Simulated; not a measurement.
Pu78+, configuration [Ne] 3s2 3p4. Method: Dirac Kohn-Sham, relativistic LDA (MacDonald-Vosko exchange, VWN5 correlation), spin-unpolarised, spherical densities, finite nucleus; open shells fill j = l - 1/2 first; Fermi nuclear charge, rms radius 5.8948 fm; computed with a radial shooting solver on a logarithmic mesh with Libxc functionals. Some entries of the table are withheld. Estimate them.

orbital,occ.,eigenvalue (Ry),<r^2> (bohr^2),<1/r> (bohr^-1)
1s1/2,2,-9418.916,(1),126.5
2s1/2,2,-2188.880,0.003583,32.47
2p1/2,2,(2),0.002450,(3)
2p3/2,4,(4),0.003556,(5)
3s1/2,2,-873.5088,0.02076,(6)
3p1/2,2,(7),(8),12.60
3p3/2,2,(9),(10),10.15

Answer. 
(1) 1s1/2 <r^2> (bohr^2): 0.0002489
(2) 2p1/2 eigenvalue (Ry): -2138.788
(3) 2p1/2 <1/r> (bohr^-1): 32.37
(4) 2p3/2 eigenvalue (Ry): -1824.784
(5) 2p3/2 <1/r> (bohr^-1): 23.53
(6) 3s1/2 <1/r> (bohr^-1): 12.69
(7) 3p1/2 eigenvalue (Ry): -854.9339
(8) 3p1/2 <r^2> (bohr^2): 0.01828
(9) 3p3/2 eigenvalue (Ry): -769.8591
(10) 3p3/2 <r^2> (bohr^2): 0.02284

Timing: the run behind this needed 0.05 s of wall time on one thread (processor not recorded).
